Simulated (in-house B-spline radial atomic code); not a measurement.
The outermost shell (largest non-relativistic mean radius) with and without relativity; Dirac values are averaged over j. Computed with a B-spline radial code for spherical atoms: non-relativistic Hartree-Fock and Dirac-Hartree-Fock, averages of the configuration (point nuclei without relativity, finite nuclei with it).

| ion | configuration | outermost shell | radius non-relativistic (bohr) | radius Dirac (bohr) | radius change (%) | level non-relativistic (eV) | level Dirac (eV) | spin-orbit splitting (eV) |
| --- | --- | --- | --- | --- | --- | --- | --- | --- |
| Tl3+ | [Xe] 4f14 5d10 | 5d | 1.3149 | 1.3305 | 1.1866 | -53.183 | -51.605 | 2.4537 |
| Pb3+ | [Xe] 4f14 5d10 6s1 | 6s | 2.3941 | 2.144 | -10.446 | -36.003 | -40.832 | - |
| Bi3+ | [Xe] 4f14 5d10 6s2 | 6s | 2.2927 | 2.058 | -10.238 | -37.986 | -42.96 | - |
| Po3+ | [Xe] 4f14 5d10 6s2 6p1 | 6p | 2.4712 | 2.3824 | -3.5938 | -33.632 | -34.542 | 3.5354 |
| At3+ | [Xe] 4f14 5d10 6s2 6p2 | 6p | 2.3519 | 2.2681 | -3.563 | -35.987 | -36.972 | 4.2302 |
| Rn3+ | [Xe] 4f14 5d10 6s2 6p3 | 6p | 2.2465 | 2.1667 | -3.5522 | -38.352 | -39.422 | 4.9909 |
| Fr3+ | [Xe] 4f14 5d10 6s2 6p4 | 6p | 2.1525 | 2.076 | -3.556 | -40.731 | -41.898 | 5.8209 |
| Ra3+ | [Xe] 4f14 5d10 6s2 6p5 | 6p | 2.0679 | 1.994 | -3.5711 | -43.129 | -44.402 | 6.7238 |
| Ac3+ | [Xe] 4f14 5d10 6s2 6p6 | 6p | 1.9921 | 1.9205 | -3.5924 | -45.547 | -46.936 | 7.7046 |
| Th3+ | [Rn] 5f1 | 6p | 1.9475 | 1.8671 | -4.1311 | -46.784 | -48.747 | 8.4648 |
| Pa3+ | [Rn] 5f2 | 6p | 1.9079 | 1.8206 | -4.5747 | -47.898 | -50.343 | 9.2279 |
| U3+ | [Rn] 5f3 | 6p | 1.872 | 1.779 | -4.9665 | -48.921 | -51.801 | 10.004 |
| Np3+ | [Rn] 5f4 | 6p | 1.8392 | 1.7413 | -5.3266 | -49.872 | -53.16 | 10.803 |

Run times: 26 timed runs behind this took 0.08 to 2.4 s of wall time each (median 0.74 s), on one thread (processor not recorded).
